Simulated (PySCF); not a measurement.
HfO2, quintet, geometry from GFN2-xTB of the triplet (such geometries of metal compounds can be far from the true shape) (the quintet is an excited spin state: the molecule's ground state is a closed-shell singlet) (core potentials on Hf).

The PySCF input:
```python
from pyscf import gto, scf, dft

mol = gto.M(
    atom='''
Hf    0.047224   -0.000550    0.055786
O     1.101216    0.298600   -1.360218
O    -1.526232   -0.293651    0.858147
''',
    basis='def2-sv(p)',
    ecp={'Hf': 'def2-sv(p)'},
    charge=0,
    spin=4,
    verbose=4,
)

mf = dft.ROKS(mol)
mf.xc = 'camb3lyp'
mf.kernel()
mf.analyze()
```

Task: What does this run give for the dipole moment, total energy, nuclear repulsion energy, number of basis functions?

Result: 
* **dipole moment**: 0.15 D
* **total energy**: -197.9914 Eh
* **nuclear repulsion energy**: 66.4549 Eh
* **number of basis functions**: 53

These values belong to the state on which the SCF converged, which isn't shown to be the lowest.
